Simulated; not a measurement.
Species: P2+. Configuration: [Ne] 3s2 3p1.

Calculated with a radial shooting solver on a logarithmic mesh with Libxc functionals: Dirac Kohn-Sham, PBE, spin-unpolarised, spherical densities, point nucleus; open shells fill j = l - 1/2 first.

Energy parts (hartree):
part                      energy
total                 -340.84351
kinetic                342.14386
electron-nucleus      -802.45909
Hartree                141.86459
exchange-correlation   -22.39287

Orbitals (lengths in bohr, moments of r in powers of bohr; r(90%) holds 90 % of the orbital's charge):
orbital  occ.  eigenvalue (hartree)  r(90%)    <r^2>
1s1/2       2             -77.47399   0.185  0.01445
2s1/2       2              -7.25750   0.815   0.3211
2p1/2       2              -5.46325   0.807   0.2925
2p3/2       4              -5.42943   0.811   0.2950
3s1/2       2              -1.24744    2.60    3.486
3p1/2       1              -0.89365    2.99    4.499
3p3/2       0              -0.89074    3.00    4.523
3d3/2       0              -0.44113    4.23    8.460
3d5/2       0              -0.44103    4.23    8.465
4s1/2       0              -0.39729    6.06    20.11

The highest occupied level is 3p1/2 at -24.317 eV. For comparison, the ionisation energy in NIST's Atomic Spectra Database is 30.203 eV (measured). In exact Kohn-Sham theory the highest level is minus the ionisation energy, but local and semilocal functionals leave it too shallow, through self-interaction and a potential that decays too fast; potentials with the right tail come closer. The density falls to 0.001 e/bohr^3 at r = 3.46 bohr.

Beside tabulated values, note that spin-unpolarised runs miss the spin-polarisation part of the exchange energy of open shells.

The run behind this needed 0.11 s (wall time) on one thread (processor not recorded).
